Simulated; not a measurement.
Born–Oppenheimer molecular dynamics of ClF₂HSi (5 atoms, charge 0, multiplicity 1). It starts from a relaxed structure.

Level of theory: RKS PBE0-D4/def2-SVP.

```json
{
 "ensemble": "NVT, Langevin thermostat",
 "time step": "1 fs",
 "steps asked": "250",
 "set temperature": "300 K",
 "friction": "0.001 /fs",
 "seed": "129224"
}
```

First frame:

```xyz
5
Properties=species:S:1:pos:R:3
Si 0.035 0.000 0.014
H 0.000 0.000 1.483
Cl 1.934 0.000 -0.706
F -0.729 1.292 -0.550
F -0.729 -1.292 -0.550
```

**Question.** What does the run give?

**Answer.** The run went to its last step.

```json
{
  "steps done": "250",
  "time covered": "250 fs",
  "mean temperature over the second half": "170 K",
  "spread of the potential energy over the second half": "3.5 meV per atom",
  "mean potential energy of the second half above the start": "12.1 meV per atom"
}
```

The mean temperature of the second half is 43 % below the set value. A run of 0.25 ps of so small a system gives no equilibrium averages.

**Question.** What happens to the structure?

**Answer.** The same pairs are bonded in the first frame and the last. Pairs count as bonded within 1.25 times the sum of covalent radii (0.12 Å more for H–H). Another seed would give other details.

**Question.** How do temperature and energy run in time?

**Answer.** 
```csv
time (fs),T (K),potential energy less start (eV)
0.0,240,0.000
20.0,187,0.035
40.0,161,0.056
60.0,196,0.035
80.0,195,0.029
100.0,149,0.062
120.0,149,0.064
140.0,173,0.064
160.0,129,0.076
180.0,143,0.084
200.0,126,0.092
220.0,115,0.087
240.0,184,0.057
```

Run time: 6.6 min on 1 thread of Arm Neoverse V2 (shared host), peak memory 0.13 GiB.
